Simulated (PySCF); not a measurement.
C7H16N2Si.
Structure used (PBE0-D3(BJ)/def2-SVP), in Å, numbered top down from 1:
```xyz
26
C7H16N2Si angstrom
C      0.2767    2.0121    1.2914
C     -0.0579    1.3703   -0.0440
C      1.1259    1.4010   -1.0335
C      1.8311    0.0505   -0.7979
N      0.9355   -0.6641    0.1071
Si     1.3207   -1.6295    1.4951
N     -0.3407   -0.0610    0.1156
C     -1.2032   -0.5897   -0.9038
C     -2.6772   -0.4782   -0.6659
C     -1.9960   -1.8124   -0.5740
H     -0.5595    1.8982    1.9959
H      0.4889    3.0846    1.1654
H      1.1642    1.5416    1.7424
H     -0.9525    1.8509   -0.4681
H      1.7882    2.2607   -0.8566
H      0.7649    1.4762   -2.0696
H      2.8263    0.1704   -0.3404
H      1.9798   -0.4871   -1.7520
H      2.7568   -2.0232    1.3497
H      0.4839   -2.8659    1.5607
H      1.1386   -0.9025    2.7941
H     -0.8557   -0.4932   -1.9447
H     -2.9818   -0.0074    0.2722
H     -3.3278   -0.2717   -1.5192
H     -2.1654   -2.5443   -1.3673
H     -1.8513   -2.2371    0.4218
```

Computed at PBE0/pcSseg-1 (PySCF, non-relativistic), with Q(14N) = 0.02044 b: N5, 14N (I = 1): χzz = -6.787 MHz, η = 0.515; N7, 14N (I = 1): χzz = -6.675 MHz, η = 0.389.

Question: Where would the pure quadrupole (NQR) lines of 14N at N5 fall for the rigid, isolated species?

Answer: From ν± = (3/4)|χ|(1 ± η/3) and ν0 = |χ|η/2: ν+ 5.965 MHz, ν− 4.215 MHz, ν0 1.749 MHz (hydrazine nitrogen).

Question: Where would the pure quadrupole (NQR) lines of 14N at N7 fall for the rigid, isolated species?

Answer: From ν± = (3/4)|χ|(1 ± η/3) and ν0 = |χ|η/2: ν+ 5.656 MHz, ν− 4.358 MHz, ν0 1.298 MHz (hydrazine nitrogen).

In a crystal, neighbours and librations shift these lines. With so small a basis the couplings can be 20 % off.

One conformer stands for the species.

Time and hardware: the PBE0/pcSseg-1 NMR shielding run behind this (26 atoms in its input) needed 78 s on one thread of Arm Neoverse V1, with a peak memory of 1.3 GiB. The host was shared with other jobs, which can slow a run.
